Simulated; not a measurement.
The astatine ion At65+, 20 electrons, occupied as [Ar] 3d2. Calculated with a radial shooting solver on a logarithmic mesh with Libxc functionals: Dirac Kohn-Sham, exchange-only PBE, spin-unpolarised, spherical densities, finite nucleus; open shells fill j = l - 1/2 first; Fermi nuclear charge, rms radius 5.5391 fm.

Unscreened Slater integrals over Kohn-Sham orbitals (hartree). Large and small components are both included. Empty in this configuration: 3d5/2.

integral,value
"F0(3d3/2,3d3/2)",6.5684
"F2(3d3/2,3d3/2)",3.3718
"F0(3d3/2,3p3/2)",5.9453
"F2(3d3/2,3p3/2)",2.7777
"G1(3d3/2,3p3/2)",2.7862
"G3(3d3/2,3p3/2)",1.8922
"F0(3d3/2,3p1/2)",6.2725
"G1(3d3/2,3p1/2)",3.3448
"F0(3d3/2,3s1/2)",6.0362
"G2(3d3/2,3s1/2)",2.3397
"F0(3d3/2,3d5/2)",6.4659
"F2(3d3/2,3d5/2)",3.3365
"G2(3d3/2,3d5/2)",3.2455
"G4(3d3/2,3d5/2)",2.1021
"F0(3p3/2,3p3/2)",5.5888
"F2(3p3/2,3p3/2)",2.7683
"F0(3p3/2,3p1/2)",5.8384
"G2(3p3/2,3p1/2)",2.7539
"F0(3p3/2,3s1/2)",5.6527
"G1(3p3/2,3s1/2)",3.6419
"F0(3p3/2,3d5/2)",5.8710
"F2(3p3/2,3d5/2)",2.7929
"G1(3p3/2,3d5/2)",2.8634
"G3(3p3/2,3d5/2)",1.9461
"F0(3p1/2,3p1/2)",6.1430
"F0(3p1/2,3s1/2)",5.9135
"G1(3p1/2,3s1/2)",3.6307
"F0(3p1/2,3d5/2)",6.1839
"G3(3p1/2,3d5/2)",2.1914
"F0(3s1/2,3s1/2)",5.7329
"F0(3s1/2,3d5/2)",5.9603
"G2(3s1/2,3d5/2)",2.3858
"F0(3d5/2,3d5/2)",6.3701
"F2(3d5/2,3d5/2)",3.3089
"F4(3d5/2,3d5/2)",2.1446

The run behind this took 0.06 s on one thread (processor not recorded).
